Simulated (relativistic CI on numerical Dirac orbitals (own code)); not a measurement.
Energy levels of Mt39+

These numbers are calculated, not measured: Dirac-Coulomb-Breit CI, separate exchange-only KLI orbitals for each configuration, model QED, unscaled Slater integrals (own radial code, finite nucleus).

Configuration list (outside the closed core [Kr] 4d10 4f14): 5s²5p⁶5d², 5s²5p⁶5d5f, 5s²5p⁵5d³, 5s²5p⁶5d5g, 5s²5p⁶5d6s, 5s²5p⁵5d²5f, 5s5p⁶5d³, 5s²5p⁶5f6s, 5s²5p⁶5d6p, 5s²5p⁵5d²5g, 5s5p⁶5d²5f, 5s²5p⁶5f², 5s²5p⁵5f³, 5s²5p⁶6s², 5s²5p⁵5f6s². Double excitations out of closed p, d and f shells are left out; levels of such configurations are missing from the list, as are those of other unlisted configurations, and high levels can miss mixing partners. These lack a partner that the ground configuration has and come out too high: 5s²5p⁵5d²5g, 5s5p⁶5d²5f.

The lowest level is 5s²5p⁶5d² ³F2, with 71 % of that term; Hund's rules for 5s²5p⁶5d² give ³F with J = 2, in agreement.

```tsv
No.	Configuration	Term	J	E (cm⁻¹)	%	Next component (%)	Landé g	Lifetime (s)
1	5s²5p⁶5d²	³F	2	0	71	25 ¹D	0.776	
2	5s²5p⁶5d²	³P	0	58865	67	32 ¹S		1.88e-01
3	5s²5p⁶5d²	³F	3	270885	99		1.079	2.77e-06
4	5s²5p⁶5d²	³P	2	296376	50	28 ¹D	1.172	5.85e-06
5	5s²5p⁶5d²	³P	1	305636	99		1.497	4.86e-06
6	5s²5p⁶5d²	¹G	4	307193	73	26 ³F	1.061	9.47e-04
7	5s²5p⁶5d²	³F	4	562675	73	26 ¹G	1.181	2.10e-06
8	5s²5p⁶5d²	¹D	2	583277	47	46 ³P	1.207	2.00e-06
9	5s²5p⁶5d²	¹S	0	647269	67	32 ³P		1.43e-06
10	5s²5p⁵5d³	³D°	2	1265122	28	18 ⁵F°	1.099	7.88e-11
11	5s²5p⁵5d³	⁵D°	1	1281656	26	22 ³P°	1.024	5.32e-11
12	5s²5p⁵5d³	³P°	0	1287932	47	46 ⁵D°		3.56e-09
13	5s²5p⁵5d³	³F°	3	1299195	25	17 ³G°	1.068	1.65e-10
14	5s²5p⁵5d³	⁵F°	3	1505533	37	24 ⁵D°	1.284	1.15e-10
15	5s²5p⁵5d³	⁵S°	2	1522261	28	22 ³P°	1.542	8.56e-11
16	5s²5p⁵5d³	⁵G°	4	1524770	30	22 ⁵F°	1.194	1.88e-10
17	5s²5p⁵5d³	⁵D°	2	1540138	37	36 ³F°	1.083	5.24e-11
18	5s²5p⁵5d³	⁵D°	1	1543272	40	34 ³D°	1.001	6.66e-11
19	5s²5p⁵5d³	³G°	5	1550542	33	32 ³H°	1.148	8.45e-11
20	5s²5p⁵5d³	⁵D°	0	1550963	39	39 ³P°		7.58e-11
21	5s²5p⁵5d³	³G°	3	1553204	44	24 ³F°	1.024	8.17e-11
22	5s²5p⁵5d³	³F°	4	1553735	30	20 ³H°	1.092	1.02e-10
23	5s²5p⁵5d³	³H°	6	1555625	43	25 ³I°	1.113	6.94e-03
24	5s²5p⁵5d³	³G°	4	1576634	32	23 ³F°	1.099	2.03e-10
25	5s²5p⁵5d³	³D°	2	1580085	32	24 ¹D°	1.204	1.04e-10
26	5s²5p⁵5d³	³S°	1	1580308	33	26 ³P°	1.623	4.48e-11
27	5s²5p⁵5d³	³G°	3	1585043	26	21 ³F°	1.148	7.17e-11
28	5s²5p⁵5d³	³G°	5	1605846	31	31 ¹H°	1.075	2.31e-10
29	5s²5p⁵5d³	³F°	4	1625153	38	21 ⁵D°	1.201	6.04e-10
30	5s²5p⁵5d³	³P°	2	1635992	33	20 ³D°	1.240	4.84e-11
31	5s²5p⁵5d³	³G°	3	1644008	51	20 ¹F°	0.868	2.03e-12
32	5s²5p⁵5d³	³D°	3	1669131	42	16 ³F°	1.219	2.19e-11
33	5s²5p⁵5d³	³F°	2	1678119	42	18 ¹D°	0.835	1.15e-12
34	5s²5p⁵5d³	³D°	1	1711141	37	18 ³P°	0.799	6.38e-13
35	5s²5p⁵5d³	³D°	1	1729324	39	24 ¹P°	0.873	1.22e-12
36	5s²5p⁵5d³	⁵F°	4	1782343	28	27 ⁵D°	1.261	3.08e-10
37	5s²5p⁵5d³	³D°	2	1797220	29	22 ³F°	1.278	1.75e-10
38	5s²5p⁵5d³	⁵G°	5	1800322	43	23 ⁵F°	1.221	8.93e-11
39	5s²5p⁵5d³	⁵G°	6	1815086	49	24 ³I°	1.185	3.03e-06
40	5s²5p⁵5d³	⁵D°	3	1825454	21	18 ³G°	1.182	2.35e-11
41	5s²5p⁵5d³	³D°	2	1826002	33	11 ⁵D°	1.283	2.64e-11
42	5s²5p⁵5d³	³P°	1	1830085	62	18 ⁵D°	1.481	4.97e-11
43	5s²5p⁵5d³	³G°	4	1830907	36	18 ⁵D°	1.157	4.58e-11
44	5s²5p⁵5d³	³I°	7	1836055	100		1.139	7.78e-06
45	5s²5p⁵5d³	³G°	5	1836971	37	33 ³H°	1.155	8.76e-11
```

Energies count from the lowest computed level; ° marks odd parity; lifetimes are radiative, by E1, M1, E2, M2, E3 decay to levels of this space only.

The mean weight of the leading LS term, summed over parents, in these 45 levels is 45 %, and that of the leading jj configuration (from the same eigenvectors) 96 %, so jj coupling describes them better and the LS labels are nominal.

At this charge energies of transitions that change n are usually good to better than 1 %, and those within a shell (Δn = 0) to a few per cent. Terms inside the open d or f shell come out 10 to 20 % too wide with unscaled integrals.

LS names give the leading component of a level, which can be under half, so a name can repeat, a term be missing and a line seem to break the LS rules.

Timing: the calculation behind this took 2.7 s of wall time on one thread of Arm Neoverse N1. The host was shared with other jobs, which can slow a run.
